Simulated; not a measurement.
The cluster C₁₀, relaxed as a singlet with RKS PBE-D4/def2-SVP, starting from the GFN2-xTB geometry. Force threshold 0.02 eV/Å.

The restricted singlet is unstable towards broken spin symmetry in Hartree–Fock (as tested in another run); at PBE-D4/def2-SVP this wasn't settled. The structure comes from a short search, and lower isomers may exist.

Start:

Cartesian coordinates in Å:
```
C 1.864 -0.679 0.625
C -1.495 1.395 0.377
C 1.523 0.296 1.389
C -0.598 -1.159 -1.621
C -1.865 0.677 -0.622
C 0.598 1.159 1.620
C -0.554 1.579 1.233
C 0.555 -1.576 -1.236
C -1.524 -0.298 -1.386
C 1.494 -1.393 -0.378
```

(1) Estimate the energy that the relaxation releases and the steps that it takes.

(2) Does the start keep its bonding and symmetry?

(3) Predict the relaxed structure.

Answers

(1) 0.18 eV, in 18 steps; 21 s on 4 threads of Arm Neoverse V2 on a shared host. The force fell under the threshold at step 3, but the optimiser went on and released 0.069 eV more. No frequencies were taken in this run, so the end may be a saddle point.

(2) By distances, no bond broke or formed. The bond that changes most is C4–C8, from 1.29 to 1.31 Å (atoms count from 1). Point group D10h at the start, D5h at the end, both within 0.05 Å.

(3) 
```csv
atom,x (Å),y (Å),z (Å)
C1,1.954,-0.711,0.652
C2,-1.569,1.464,0.397
C3,1.470,0.287,1.340
C4,-0.577,-1.122,-1.567
C5,-1.804,0.657,-0.602
C6,0.626,1.216,1.699
C7,-0.538,1.528,1.196
C8,0.583,-1.657,-1.297
C9,-1.593,-0.311,-1.452
C10,1.448,-1.351,-0.367
```
Bond lengths: 10 × C–C 1.31 Å.
